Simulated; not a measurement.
Reactions of Cl3HHfSe, SMILES `[Cl][Hf]([Cl])([Cl])[SeH]`.

Program: an electronic-structure code. Geometries: PBE0-D4/def2-TZVP. ΔE: electronic, gas phase. CCSD(T)/CBS is the MP2 limit (def2-TZVPP, def2-QZVPP) plus CCSD(T) − MP2 in def2-TZVPP, frozen cores. This one scheme is used for every species. DFT in def2-TZVPP. B3LYP here is the variant with VWN-RPA as its local correlation; programs differ in this. def2 core potentials past Kr. For Ge, Hf, Se, Te outer-core shells are correlated without core-valence functions, which leaves a few kJ/mol of doubt a bond. Scalar relativity is left out up to krypton. Each species was taken in one conformer, which may not be the lowest. Close contacts that the SMILES don't draw, and that count in the energies: S···B 2.15 Å in `CBCS`; Se···B 2.35 Å in `CBC[SeH]`.

```csv
reaction,CCSD(T)/CBS(def2) (kJ/mol)
`[Cl][Hf]([Cl])([Cl])[SeH]` + `CBCS` → `[SH][Hf]([Cl])([Cl])[Cl]` + `CBC[SeH]`,?
`[Cl][Hf]([Cl])([Cl])[SeH]` + `C[Se][GeH2][OH]` → `C[Se][Hf]([Cl])([Cl])[Cl]` + `[OH][GeH2][SeH]`,1
`[Cl][Hf]([Cl])([Cl])[SeH]` + `CO[SiH2]C[SiH3]` → `C[O][Hf]([Cl])([Cl])[Cl]` + `[SiH3]C[SiH2][SeH]`,?
`[Cl][Hf]([Cl])([Cl])[SeH]` + `C[SeH]` → `C[Se][Hf]([Cl])([Cl])[Cl]` + H₂Se,-2
`[Cl][Hf]([Cl])([Cl])[SeH]` + `O=C(S)O[SiH3]` → `[SiH3][O][Hf]([Cl])([Cl])[Cl]` + `O=C(S)[SeH]`,-42
`[Cl][Hf]([Cl])([Cl])[SeH]` + H₂O → `[OH][Hf]([Cl])([Cl])[SeH]` + HCl,21
`[Cl][Hf]([Cl])([Cl])[SeH]` + `C=CC[TeH]` → `C=CC[Te][Hf]([Cl])([Cl])[Cl]` + H₂Se,-28
`[Cl][Hf]([Cl])([Cl])[SeH]` + H₂S → `[SH][Hf]([Cl])([Cl])[Cl]` + H₂Se,9
`[Cl][Hf]([Cl])([Cl])[SeH]` + `C[Se]BF` → `FB[SeH]` + `C[Se][Hf]([Cl])([Cl])[Cl]`,3
`[Cl][Hf]([Cl])([Cl])[SeH]` + CH₃OH → `C[O][Hf]([Cl])([Cl])[Cl]` + H₂Se,?
```

(1) Fill in the missing values. (An estimate is asked.)

Largest T1 diagnostic: 0.015, for `O=C(S)O[SiH3]`.

Answers

(1) The calculation gave: `[Cl][Hf]([Cl])([Cl])[SeH]` + `CBCS` → `[SH][Hf]([Cl])([Cl])[Cl]` + `CBC[SeH]`: -6.7 kJ/mol; `[Cl][Hf]([Cl])([Cl])[SeH]` + `CO[SiH2]C[SiH3]` → `C[O][Hf]([Cl])([Cl])[Cl]` + `[SiH3]C[SiH2][SeH]`: -28.8 kJ/mol; `[Cl][Hf]([Cl])([Cl])[SeH]` + CH₃OH → `C[O][Hf]([Cl])([Cl])[Cl]` + H₂Se: -56.9 kJ/mol.

Wall times of runs on species here (2 to 15 atoms): PBE0-D4/def2-TZVPP single point (24 runs), 0.2 to 67 s each on 2 to 4 threads, plus one NVIDIA H100 GPU for 3 of the runs; PBE0-D4/def2-TZVP vibrational analysis (19 runs), 0.8 s to 4.4 min each on 2 to 4 threads, plus one NVIDIA H100 GPU for 2 of the runs. They ran on various AMD EPYC, Arm Neoverse and Intel Xeon processors (where recorded). Some hosts and some GPUs were shared, so the times are rough. The program was a development build.
